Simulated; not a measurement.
`CBN[SiH2]C` + `[OH][W]([OH])([OH])([OH])=[S]` → `C[O][W]([OH])([OH])([OH])=[S]` + `BN[SiH2]C`  (substitution at a C–B bond)

Computed with an electronic-structure code on PBE0-D4/def2-TZVP structures; ΔE is electronic, products minus reactants. CBS: MP2 limit from def2 TZ/QZ plus the TZ coupled-cluster correction, frozen cores. This one scheme is used for every species. Functionals use def2-TZVPP. Elements past krypton have def2 core potentials. For W outer-core shells are correlated without core-valence functions, which leaves a few kJ/mol of doubt a bond. Each species was taken in one conformer, which may not be the lowest.

`CBN[SiH2]C`:

Cartesian coordinates in Å:
```
C 1.663 -0.956 0.631
B 1.617 0.042 -0.579
N 0.535 0.908 -0.812
Si -0.935 1.075 0.119
C -2.056 -0.404 -0.053
H 2.600 -0.835 1.185
H 0.840 -0.874 1.345
H 1.680 -1.986 0.255
H 2.535 0.077 -1.356
H 0.608 1.506 -1.622
H -0.605 1.287 1.553
H -1.614 2.295 -0.398
H -1.560 -1.312 0.298
H -2.968 -0.267 0.533
H -2.340 -0.556 -1.097
```

`[OH][W]([OH])([OH])([OH])=[S]`:

Cartesian coordinates in Å:
```
O -0.232 0.517 1.833
W -0.102 -0.305 0.146
O -0.055 -0.121 -1.765
O -1.933 0.051 -0.185
O 1.677 0.387 -0.086
S 0.118 -2.362 0.622
H -0.360 1.455 1.994
H 0.834 -0.058 -2.128
H -2.213 0.182 -1.095
H 2.265 0.254 0.664
```

`C[O][W]([OH])([OH])([OH])=[S]`:

Z-matrix (Å, degrees):
```
W
S 1 2.127
O 1 1.859 2 103.9
C 1 3.023 2 121.6 3 7.1
O 1 1.922 2 107.3 3 175.4
O 1 1.915 2 106.9 3 -97.6
O 1 1.909 2 110.9 3 90.4
H 1 2.473 2 101.6 3 -163.8
H 1 2.480 2 112.8 3 112.4
H 1 2.496 2 93.4 3 -82.3
H 4 1.095 1 91.3 2 114.3
H 4 1.095 1 101.5 2 -135.7
H 4 1.092 1 133.5 2 -4.7
```

`BN[SiH2]C`:

Z-matrix (Å, degrees):
```
Si
N 1 1.750
C 1 1.864 2 111.8
H 1 1.489 2 108.3 3 -120.2
H 1 1.483 2 106.7 3 121.6
B 2 1.397 1 126.8 3 -107.1
H 2 1.011 1 116.6 3 72.0
H 3 1.093 1 110.5 2 -178.9
H 3 1.092 1 110.8 2 61.1
H 3 1.093 1 111.1 2 -59.1
H 6 1.199 2 119.8 1 179.0
H 6 1.198 2 119.0 1 -0.9
```

| level | ΔE (kJ/mol) |
| --- | --- |
| ωB97M-V | 81.0 |
| HF/def2-SVP | 59.9 |
| MP2/def2-QZVPP | 79.6 |
| SCS-MP2/def2-QZVPP | 74.0 |

(1) What does CCSD(T)/CBS give? (Estimate.)

(2) What do rigid-rotor, harmonic-oscillator terms from PBE0-D4/def2-TZVP frequencies (298.15 K, 1 bar) make of the CCSD(T)/CBS value? (An estimate is asked.)

Largest T1 diagnostic among the species: 0.022, so the coupled-cluster value is less sure than usual.

Answers

(1) The program gave: +78.7 kJ/mol. The listed levels differ from it by 2.3, -18.8, 0.9, -4.7 kJ/mol.

(2) Computed: ΔZPE = +0.6 kJ/mol, ΔH = +79.6 kJ/mol, ΔS = 9 J/(mol·K), ΔG = +77.0 kJ/mol. Modes under 50 cm⁻¹ make the entropy rough.

In def2-TZVPP, CCSD(T) changes the Hartree–Fock value by +6.3 kJ/mol (the triples alone add −1.3 kJ/mol) and MP2 changes it by +9.4 kJ/mol. Leaving LDA and LC-ωPBE aside and taking each functional with its dispersion term where it has one, the values, not all of them listed here, spread over 13.0 kJ/mol, from BLYP-D4 to B97M-V. LDA lies +4.9 kJ/mol from PBE without D4. At CCSD(T), def2-SVP lies −18.6 kJ/mol from the extrapolated value and def2-TZVPP −5.0 kJ/mol.

CCSD(T)/CBS has its own doubt, a few kJ/mol and more with outer-core shells, so smaller differences from it don't rank the levels.

Wall times of runs on species here (10 to 15 atoms): BLYP-D4/def2-TZVPP single point (4 runs), 2.4 to 8 s each on 2 to 4 threads, plus one NVIDIA H100 GPU for 2 of the runs; PBE0-D4/def2-TZVPP single point (4 runs), 3.1 to 8.5 s each on 2 to 4 threads, plus one NVIDIA H100 GPU for 2 of the runs; MP2/def2-QZVPP single point (3 runs), 6.5 to 33 s each on 2 to 4 threads, plus one NVIDIA H100 GPU for 2 of the runs; wB97M-V/def2-TZVPP single point (4 runs), 6 to 15 s each on 2 to 4 threads, plus one NVIDIA H100 GPU for 2 of the runs; CCSD(T)/def2-TZVPP single point (4 runs), 3.9 s to 13 min each on 2 to 4 threads, plus one NVIDIA H100 GPU for 3 of the runs; PBE0-D4/def2-TZVP vibrational analysis (4 runs), 58 s to 3.8 min each on 2 to 4 threads, plus one NVIDIA H100 GPU for 2 of the runs. They ran on AMD EPYC 7R13 or Arm Neoverse V2 (where recorded). Some hosts and some GPUs were shared with other jobs. The program was a development build.
